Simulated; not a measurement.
Basis-set extrapolation for C9H14O3 (`C=C(C)C(=O)OC1CCCCO1`) (PBE0-D4/def2-TZVP geometry, frozen core). Multiplicity 1, RHF reference.

```tsv
	def2-TZVPP	def2-QZVPP
HF	-573.769636	-573.795052
MP2 correlation	-2.184019	-2.334059
CCSD(T) correlation	-2.351134	not run
```

Energies in hartree. Use E(X) = E(∞) + A·exp(−7.88·√X) for Hartree–Fock and E(X) = E(∞) + B·X^(−2.97) for correlation, with X = 3 and 4, and add CCSD(T) minus MP2 of the smaller set to the MP2 limit.

**Question.** What is the CCSD(T) energy at the basis-set limit?

**Answer.** HF limit: -573.795052 + (-0.025416) × 0.13774 = -573.79855. MP2 limit: -2.334059 + (-0.150040) × 0.74074 = -2.44520. Higher-order term: -2.351134 − (-2.184019) = -0.16711. Total: -576.41086 hartree, 761.6 kJ/mol below CCSD(T)/def2-TZVPP.

Wall times of runs on this molecule (26 atoms): PBE0-D4/def2-TZVPP single point, 6 s; CCSD(T)/def2-TZVPP single point, 3.5 min. They ran on one NVIDIA H100 GPU, with 6 threads (processor not recorded). Some GPUs were shared, and the program was a development build.
